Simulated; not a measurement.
A set of 12 reactions (group exchange), with CCSD(T)/CBS values in kJ/mol:

```json
{"reaction": "`[SH][GaH2]` + `[CH3][SbH][OH]` → `[CH3][Sb]([OH])[GaH2]` + H₂S", "ΔE": "55.0"}
{"reaction": "`C=C([SiH3])[SiH2][SiH3]` + `[CH2]1[AlH][SiH2]1` → `[SiH3][SiH2][SiH]1[CH2][AlH]1` + `C=C[SiH3]`", "ΔE": "-18.8"}
{"reaction": "`CB[CH2][GaH2]` + `CC(N)O` → `CBC(C)N` + `O[CH2][GaH2]`", "ΔE": "115.2"}
{"reaction": "`C[Si](C)(C)Cl` + `C/N=C(/O)Cl` → `C[Si](C)(Cl)Cl` + `C/N=C(\\C)O`", "ΔE": "-128.7"}
{"reaction": "`CBC(Cl)Br` + `CC(O)=S` → `CBCC(O)=S` + `ClCBr`", "ΔE": "41.7"}
{"reaction": "`[F][Zn][O][SiH3]` + `CC(C)F` → `[SiH3][O][ZnH]` + `CC(C)(F)F`", "ΔE": "87.3"}
{"reaction": "`BN[SiH3]` + `C[SiH](O)O` → `C[Si](O)(O)[SiH3]` + `BN`", "ΔE": "54.6"}
{"reaction": "`CC[SiH2][SbH2]` + `CCC` → `C[CH](C)[SbH2]` + `CC[SiH3]`", "ΔE": "63.2"}
{"reaction": "`[SiH3][SiH2]Br` + `CB(N)F` → `CB(N)[SiH2][SiH3]` + `FBr`", "ΔE": "486.1"}
{"reaction": "`C[O][GeH3]` + `[SiH3][SiH2][SiH3]` → `[SiH3][SiH2][SiH2][GeH3]` + CH₃OH", "ΔE": "-5.0"}
{"reaction": "`O[SiH2]CCl` + `O[SiH](Cl)CF` → `O[SiH2][SiH](O)Cl` + `FCCCl`", "ΔE": "23.9"}
{"reaction": "`C=[CH][Ga]([NH2])[SiH3]` + `FC(F)F` → `C=CC(F)(F)F` + `[NH2][GaH][SiH3]`", "ΔE": "19.0"}
```

Calculated with an electronic-structure code (gas phase, PBE0-D4/def2-TZVP geometries, no zero-point term in ΔE). CBS: MP2 limit from def2 TZ/QZ plus the TZ coupled-cluster correction, frozen cores. This one scheme is used for every species. Double bonds are as drawn, so ΔE can hold a change between cis and trans. DFT in def2-TZVPP. B3LYP here is the variant with VWN-RPA as its local correlation; programs differ in this. def2 core potentials past Kr. For Br, Ga, Ge, Sb outer-core shells are correlated without core-valence functions, which leaves a few kJ/mol of doubt a bond. Scalar relativity is left out up to krypton. One conformer a species, not always the lowest. Close contacts that the SMILES don't draw, and that count in the energies: Br···B 2.46 Å in `CBC(Cl)Br`.

(1) Give the mean, mean absolute and largest difference (level minus CCSD(T)/CBS, kJ/mol) for: PBE-D4, r2SCAN-D4, PBE0-D4, ωB97X-V, ωB97M-V, B2PLYP, PBE, B3LYP, CCSD/def2-TZVPP, CCSD(T)/def2-TZVPP, HF/def2-QZVPP, MP2/def2-QZVPP, SCS-MP2/def2-QZVPP, MP2/CBS(def2). (Estimate.)

The largest T1 diagnostic in the set is 0.017, for `CC(O)=S` (customary mark 0.02).

CCSD(T)/CBS is a level of theory with its own doubt, and the functionals carry their triple-zeta basis error, so these figures describe this set and don't rank the functionals.

Answers

(1) The calculation gave: 
```json
{"level": "PBE-D4", "mean": "-8.6", "mean absolute": "13.0", "largest": "-41.0"}
{"level": "r2SCAN-D4", "mean": "-2.3", "mean absolute": "6.6", "largest": "-22.3"}
{"level": "PBE0-D4", "mean": "-5.7", "mean absolute": "8.7", "largest": "-20.2"}
{"level": "ωB97X-V", "mean": "-3.5", "mean absolute": "6.1", "largest": "-17.3"}
{"level": "ωB97M-V", "mean": "-1.8", "mean absolute": "5.2", "largest": "-21.9"}
{"level": "B2PLYP", "mean": "0.4", "mean absolute": "3.3", "largest": "10.4"}
{"level": "PBE", "mean": "-7.9", "mean absolute": "12.2", "largest": "-36.9"}
{"level": "B3LYP", "mean": "-2.4", "mean absolute": "6.3", "largest": "-13.8"}
{"level": "CCSD/def2-TZVPP", "mean": "0.1", "mean absolute": "3.1", "largest": "-9.5"}
{"level": "CCSD(T)/def2-TZVPP", "mean": "-0.6", "mean absolute": "2.9", "largest": "-11.7"}
{"level": "HF/def2-QZVPP", "mean": "5.9", "mean absolute": "13.3", "largest": "42.6"}
{"level": "MP2/def2-QZVPP", "mean": "4.8", "mean absolute": "5.4", "largest": "18.0"}
{"level": "SCS-MP2/def2-QZVPP", "mean": "3.8", "mean absolute": "5.0", "largest": "12.8"}
{"level": "MP2/CBS(def2)", "mean": "5.0", "mean absolute": "5.4", "largest": "21.3"}
```

Wall-clock times of runs on species here (2 to 15 atoms): PBE-D4/def2-TZVPP single point (48 runs), 0.2 to 3.9 s each on 2 to 8 threads, plus one NVIDIA H100 GPU for 3 of the runs; r2SCAN-D4/def2-TZVPP single point (48 runs), 0.45 to 7.5 s each on 2 to 8 threads, plus one NVIDIA H100 GPU for 3 of the runs; wB97X-V/def2-TZVPP single point (48 runs), 0.45 to 12 s each on 2 to 8 threads, plus one NVIDIA H100 GPU for 3 of the runs; CCSD(T)/def2-QZVPP single point (6 runs), 3.2 to 87 s each on 2 to 4 threads, plus one NVIDIA H100 GPU for 2 of the runs; PBE0-D4/def2-TZVP relaxation (48 runs), 0.6 s to 2.3 min each on 2 to 8 threads, plus one NVIDIA H100 GPU for 3 of the runs; PBE0-D4/def2-TZVP vibrational analysis (35 runs), 2.9 s to 4.7 min each on 2 to 8 threads. They ran on various AMD EPYC, Arm Neoverse and Intel Xeon processors (where recorded). Some hosts and some GPUs were shared, so the times are rough. The program was a development build.
